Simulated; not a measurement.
Reaction (redistribution): `O[Si]1(F)C[SiH2]1` + `[OH][AlH][AlH2]` → `F[Si]1([AlH2])C[SiH2]1` + `[OH][AlH][OH]`

Calculated with an electronic-structure code (gas phase, PBE0-D4/def2-TZVP geometries, no zero-point term in ΔE). CCSD(T)/CBS is the MP2 limit (def2-TZVPP, def2-QZVPP) plus CCSD(T) − MP2 in def2-TZVPP, frozen cores. This one scheme is used for every species. DFT in def2-TZVPP. B3LYP here is the variant with VWN-RPA as its local correlation; programs differ in this. Each species was taken in one conformer, which may not be the lowest.

```tsv
level	ΔE (kcal/mol)
r2SCAN-D4	-27.4
B3LYP-D4	-25.1
B2PLYP	-24.0
MP2/def2-TZVPP	-25.1
```

(1) What does CCSD(T)/CBS give? (Best estimate.)

Largest T1 diagnostic among the species: 0.015.

Answers

(1) The calculation gave: -24.3 kcal/mol. The listed levels differ from it by -3.1, -0.8, 0.3, -0.8 kcal/mol.

From PBE to PBE0 (25 % exact exchange), in def2-TZVPP and without D4, ΔE moves by +2.7 kcal/mol. The D4 term adds −1.7 kcal/mol with B3LYP and −0.9 kcal/mol with PBE0; it sums over pairs of atoms, weighted by their polarisabilities, and B3LYP, whose exchange is more repulsive, gets the larger term.

CCSD(T)/CBS has its own doubt, a few kJ/mol and more with outer-core shells, so smaller differences from it don't rank the levels.

Wall times of runs on species here (6 to 11 atoms): PBE0-D4/def2-TZVPP single point (4 runs), 0.45 to 3.4 s each; CCSD(T)/def2-TZVPP single point (4 runs), 2.7 s to 2.7 min each. They ran on 2 to 4 threads of various AMD EPYC, Arm Neoverse and Intel Xeon processors. The hosts were shared with other jobs. The program was a development build.
